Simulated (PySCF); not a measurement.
## Spinor energies of Es⁹⁸⁺ (einsteinium, charge +98)

Start: 1s1; 1s1/2 filled at m_j = +1/2. Calculated with PySCF 2.14 in an even-tempered Gaussian basis (14 s from 440 bohr⁻², ratio 2.4; 12 p from 580 bohr⁻², ratio 2.4; 3 d from 1800 bohr⁻², ratio 2.6; 3 f from 2600 bohr⁻², ratio 2.6): generalised Hartree-Fock with the X2C-1e Hamiltonian and a Gaussian nucleus; one run each with spin-orbit coupling (SO) switched off, then screened by Boettger's factors.

```
spinor shell  electrons  ε, spin-free (eV)  ε, screened SO (eV)  weight of nominal j (screened SO)  rms radius, screened SO (bohr)
       1s1/2          1          -157275.7            -157275.7                              1.000                          0.0134
```

```tsv
quantity	spin-free	screened SO
E (hartree)	-5779.77682	-5779.77682
M_J	1/2	1/2
⟨J²⟩	0.750	0.750
⟨L²⟩	0.000	0.000
⟨S²⟩	0.750	0.750
```

Breit and QED terms are absent; they matter most for the inner s and p1/2 levels.

Densities and radii are taken from the X2C orbitals without a picture-change correction, which distorts them close to the nucleus.

Without spin-orbit coupling the j labels of p, d and f shells carry no meaning; the spin-free column gives the mean over the occupied spinors of each nl shell.
